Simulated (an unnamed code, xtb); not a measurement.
BFH6P2: which of two isomers lies lower

We compare X, `F[BH2-][PH2+]P`, a singlet, with Y, `F[B@@H-](P)[PH3+]`, a singlet. Both are isolated molecules in the gas phase, relaxed with BLYP-D3(BJ)/def2-SVP; the shapes shown needn't be the lowest conformers.

X (Å):

```
atom    x (Å)    y (Å)    z (Å)
   B   0.2570   0.2075   0.8850
   F   1.4335  -0.2531   0.3293
   P  -1.1123   0.7259  -0.6585
   P  -3.0779   1.4953   0.1306
   H   0.2942   1.3217   1.4088
   H  -0.4633  -0.6328   1.4255
   H  -1.5875  -0.2533  -1.5903
   H  -0.8068   1.7559  -1.6064
   H  -3.1542   0.4158   1.0821
   H  -2.4009   2.3502   1.0727
```

Y (Å):

```yaml
atoms:
  - { symbol: B, position_ang: [-2.6024, 1.3002, 0.8462] }
  - { symbol: F, position_ang: [-2.7427, 2.5928, 1.3142] }
  - { symbol: P, position_ang: [-2.2434, 1.1861, -1.1346] }
  - { symbol: P, position_ang: [-0.7962, 0.5119, 1.6781] }
  - { symbol: H, position_ang: [-3.3367, 0.4587, 1.3592] }
  - { symbol: H, position_ang: [-2.3743, -0.2494, -1.2177] }
  - { symbol: H, position_ang: [-3.6278, 1.3971, -1.4755] }
  - { symbol: H, position_ang: [-0.6526, 0.4552, 3.0996] }
  - { symbol: H, position_ang: [0.4990, 1.0145, 1.3373] }
  - { symbol: H, position_ang: [-0.6018, -0.8660, 1.3683] }
```

Question: Estimate E(Y) − E(X) at the level CCSD(T)/def2-SVP + ΔMP2/def2-TZVPP.

Answer: Not settled: CCSD(T)/def2-SVP + ΔMP2/def2-TZVPP gives E(Y) − E(X) = +1.54 kcal/mol, but this leans on the basis-set step: CCSD(T) alone gives −0.72 kcal/mol.

How the difference moves with the method:

```tsv
level	geometry	E(Y) − E(X) (kcal/mol)	departure from the last row (kcal/mol)	job, with rough time for the two
GFN2-xTB	GFN2-xTB	+17.09	+15.55	optimisation
HF/STO-3G	GFN2-xTB	+9.85	+8.31	single point, 1.2 s
r2SCAN-D4/def2-SVP	GFN2-xTB	+1.38	−0.16	single point, 11 s
BLYP-D3(BJ)/def2-SVP	BLYP-D3(BJ)/def2-SVP	+1.60	+0.06	optimisation, 2.3 min
HF/def2-SVP	BLYP-D3(BJ)/def2-SVP	−0.12	−1.66	part of the CCSD(T) run
MP2/def2-SVP	BLYP-D3(BJ)/def2-SVP	−0.83	−2.37	part of the CCSD(T) run
CCSD(T)/def2-SVP	BLYP-D3(BJ)/def2-SVP	−0.72	−2.26	single point
CCSD(T)/def2-SVP + ΔMP2/def2-TZVPP	BLYP-D3(BJ)/def2-SVP	+1.54		single point, 82 s
```

As drawn, Y has 1 B–P, 1 P–H in place of 1 P–P, 1 B–H.

MP2/def2-SVP, CCSD(T)/def2-SVP put the two in the other order. HF/def2-SVP finds them nearly level. The largest departure from CCSD(T)/def2-SVP + ΔMP2/def2-TZVPP is that of GFN2-xTB, 15.55 kcal/mol. The last row adds to CCSD(T) the change of the MP2 difference between the two basis sets, here +2.26 kcal/mol.

With harmonic frequencies from BLYP-D3(BJ)/def2-SVP (ideal gas, rigid rotor, one conformer each, 298.15 K, 1 atm): on the last row, ΔE + ΔZPE = +0.84, ΔH = +1.04, ΔG = +0.77 kcal/mol.

The correlated steps freeze 12 core orbitals. Mirror images aren't counted in ΔG. Run with the unnamed code, xtb 6.7.1; the last row on 1 thread of AMD EPYC (Zen 3) on a shared host.

Wall time of the runs with 10 atoms in the input: unnamed code (12 runs), 0.58 s to 3.7 min each. They ran on one thread of AMD EPYC (Zen 3). The machines were shared, and the unnamed code was a development build.
